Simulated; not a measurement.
Ionisation ladder of radium, from Ra I to Ra XIII. Each ion is in the ground configuration listed by NIST, and IE = E(next ion) - E(this ion). Method: scalar-relativistic Kohn-Sham, PBEsol, spin-polarised, spherical densities, point nucleus; open shells are filled with parallel spins first (spin-orbit coupling, left out, can overturn this in heavy ions); computed with a radial shooting solver on a logarithmic mesh with Libxc functionals.

[
 {"species": "Ra I", "configuration": "[Rn] 7s2", "E (hartree)": "-24968.0057", "IE, Delta-SCF (eV)": "5.281", "-e(HOMO) (eV)": "3.307", "HOMO": "7s", "<r> HOMO (bohr)": "4.71", "IE, NIST (eV)": "5.278", "kind": "exp.", "error (eV)": "+0.002"},
 {"species": "Ra II", "configuration": "[Rn] 7s1", "E (hartree)": "-24967.8117", "IE, Delta-SCF (eV)": "10.266", "-e(HOMO) (eV)": "8.038", "HOMO": "7s up", "<r> HOMO (bohr)": "4.25", "IE, NIST (eV)": "10.147", "kind": "exp.", "error (eV)": "+0.119"},
 {"species": "Ra III", "configuration": "[Rn]", "E (hartree)": "-24967.4344", "IE, Delta-SCF (eV)": "33.644", "-e(HOMO) (eV)": "28.700", "HOMO": "6p", "<r> HOMO (bohr)": "2.06", "IE, NIST (eV)": "31", "kind": "theory", "error (eV)": "+2.644"},
 {"species": "Ra IV", "configuration": "[Hg] 6p5", "E (hartree)": "-24966.1980", "IE, Delta-SCF (eV)": "43.812", "-e(HOMO) (eV)": "38.694", "HOMO": "6p down", "<r> HOMO (bohr)": "1.99", "IE, NIST (eV)": "41", "kind": "theory", "error (eV)": "+2.812"},
 {"species": "Ra V", "configuration": "[Hg] 6p4", "E (hartree)": "-24964.5880", "IE, Delta-SCF (eV)": "54.232", "-e(HOMO) (eV)": "49.021", "HOMO": "6p down", "<r> HOMO (bohr)": "1.94", "IE, NIST (eV)": "53", "kind": "theory", "error (eV)": "+1.332"},
 {"species": "Ra VI", "configuration": "[Hg] 6p3", "E (hartree)": "-24962.5950", "IE, Delta-SCF (eV)": "68.271", "-e(HOMO) (eV)": "62.577", "HOMO": "6p up", "<r> HOMO (bohr)": "1.88", "IE, NIST (eV)": "64", "kind": "theory", "error (eV)": "+4.271"},
 {"species": "Ra VII", "configuration": "[Hg] 6p2", "E (hartree)": "-24960.0861", "IE, Delta-SCF (eV)": "79.865", "-e(HOMO) (eV)": "74.081", "HOMO": "6p up", "<r> HOMO (bohr)": "1.83", "IE, NIST (eV)": "82", "kind": "theory", "error (eV)": "-2.135"},
 {"species": "Ra VIII", "configuration": "[Hg] 6p1", "E (hartree)": "-24957.1511", "IE, Delta-SCF (eV)": "91.550", "-e(HOMO) (eV)": "85.754", "HOMO": "6p up", "<r> HOMO (bohr)": "1.79", "IE, NIST (eV)": "97", "kind": "theory", "error (eV)": "-5.450"},
 {"species": "Ra IX", "configuration": "[Hg]", "E (hartree)": "-24953.7867", "IE, Delta-SCF (eV)": "127.97", "-e(HOMO) (eV)": "121.15", "HOMO": "6s", "<r> HOMO (bohr)": "1.52", "IE, NIST (eV)": "124", "kind": "theory", "error (eV)": "+4.0"},
 {"species": "Ra X", "configuration": "[Xe] 4f14 5d10 6s1", "E (hartree)": "-24949.0839", "IE, Delta-SCF (eV)": "143.41", "-e(HOMO) (eV)": "136.44", "HOMO": "6s up", "<r> HOMO (bohr)": "1.50", "IE, NIST (eV)": "140", "kind": "theory", "error (eV)": "+3.4"},
 {"species": "Ra XI", "configuration": "[Xe] 4f14 5d10", "E (hartree)": "-24943.8136", "IE, Delta-SCF (eV)": "208.46", "-e(HOMO) (eV)": "197.55", "HOMO": "5d", "<r> HOMO (bohr)": "0.960", "IE, NIST (eV)": "205", "kind": "theory", "error (eV)": "+3.6"},
 {"species": "Ra XII", "configuration": "[Xe] 4f14 5d9", "E (hartree)": "-24936.1529", "IE, Delta-SCF (eV)": "230.79", "-e(HOMO) (eV)": "219.67", "HOMO": "5d down", "<r> HOMO (bohr)": "0.946", "IE, NIST (eV)": "227", "kind": "theory", "error (eV)": "+3.8"},
 {"species": "Ra XIII", "configuration": "[Xe] 4f14 5d8", "E (hartree)": "-24927.6714", "IE, Delta-SCF (eV)": "253.55", "-e(HOMO) (eV)": "242.24", "HOMO": "5d down", "<r> HOMO (bohr)": "0.932", "IE, NIST (eV)": "250", "kind": "theory", "error (eV)": "+3.5"}
]

Reference values: NIST Atomic Spectra Database (exp. = measured, semi-emp. = semi-empirical, theory = theoretical value adopted there). Errors are taken from the NIST values before rounding. The ionisation energy per charge of the ion left behind rises most, in proportion, at Ra III ([Rn]), from 5.133 to 11.215 eV. Open shells are spherical and high-spin; term and fine-structure splittings are not resolved. Spin-orbit splitting is averaged out at the scalar-relativistic level.

Cost: 14 timed runs behind this took 0.43 to 4.7 s of wall time each (median 0.49 s), on one thread (processor not recorded).
